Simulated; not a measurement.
The mean radii <r> (bohr) of the occupied orbitals of an atom or ion are listed with their occupations. Method: scalar-relativistic Kohn-Sham, r2SCAN, spin-polarised, spherical densities, finite nucleus; meta-GGA in the generalised Kohn-Sham scheme; Fermi nuclear charge, rms radius of each element as measured or else 0.836 A^(1/3) + 0.57 fm; computed with a radial shooting solver on a logarithmic mesh with Libxc functionals.

| orbital | occ. | <r> |
|---|---|---|
| 1s | 2 | 0.01504 |
| 2s | 2 | 0.06324 |
| 2p | 6 | 0.05800 |
| 3s | 2 | 0.1630 |
| 3p | 6 | 0.1659 |
| 3d | 10 | 0.1506 |
| 4s | 2 | 0.3565 |
| 4p | 6 | 0.3813 |
| 4d | 10 | 0.3986 |
| 4f | 14 | 0.4073 |
| 5s | 2 | 0.7712 |
| 5p | 6 | 0.8716 |
| 5d | 10 | 1.077 |
| 6s | 2 | 1.880 |
| 6p | 6 | 2.466 |

Name the element and its charge. Open shells, if any, are filled with parallel spins first.

Answer. Z = 86, radon, charge 0: Rn in [Rn]. The 1s radius gives Z: for a bare nucleus <r> = (2 gamma + 1)/(2Z) with gamma = sqrt(1 - (Z/c)^2), 0.01487 bohr for Z = 86, and screening makes it slightly larger (0.01504 here). The occupations add up to 86, and the charge is Z minus that.

The run behind this took 0.29 s (wall time) on one thread (processor not recorded).
